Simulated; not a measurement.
Results of a calculation; reference values are marked as such.
Es III, configuration [Rn] 5f8 6d2 7p1 (not the ground configuration). Code: a radial shooting solver on a logarithmic mesh with Libxc functionals. Model: scalar-relativistic Kohn-Sham, PBE, spin-unpolarised, spherical densities, finite nucleus; Fermi nuclear charge, rms radius 5.85 fm (estimated from 0.836 A^(1/3) + 0.57 fm).

Normalised radial functions P(r) = r R(r), r in bohr:

r,5f,6d
0.002504,0.0000,0.0001
0.003449,0.0000,0.0003
0.004749,0.0000,0.0007
0.00654,0.0000,0.0017
0.009007,0.0002,0.0038
0.0124,0.0005,0.0083
0.01708,0.0015,0.0175
0.02352,0.0045,0.0353
0.03239,0.0129,0.0659
0.04461,0.0343,0.1100
0.06143,0.0838,0.1554
0.0846,0.1820,0.1657
0.1165,0.3383,0.0899
0.1604,0.5091,-0.0789
0.221,0.5623,-0.2249
0.3043,0.3309,-0.1575
0.419,-0.2050,0.1377
0.5771,-0.7925,0.3551
0.7947,-1.0701,0.1787
1.094,-0.9353,-0.2926
1.507,-0.5933,-0.6781
2.076,-0.2775,-0.7377
2.858,-0.0921,-0.5274
3.936,-0.0198,-0.2534
5.421,-0.0023,-0.0730
7.465,-0.0001,-0.0106
10.28,0.0000,-0.0006

5f: eigenvalue -36.071 eV, 1 radial node at r = 0.376 bohr, <r> = 1.03 bohr, 90 % of the charge inside 1.61 bohr. 6d: eigenvalue -19.776 eV, 3 radial nodes at r = 0.140, 0.366, 0.907 bohr, <r> = 2.24 bohr, 90 % of the charge inside 3.34 bohr.

Timing: the calculation behind this took 0.25 s on one thread of Arm Neoverse N1. The host was shared with other jobs, which can slow a run.
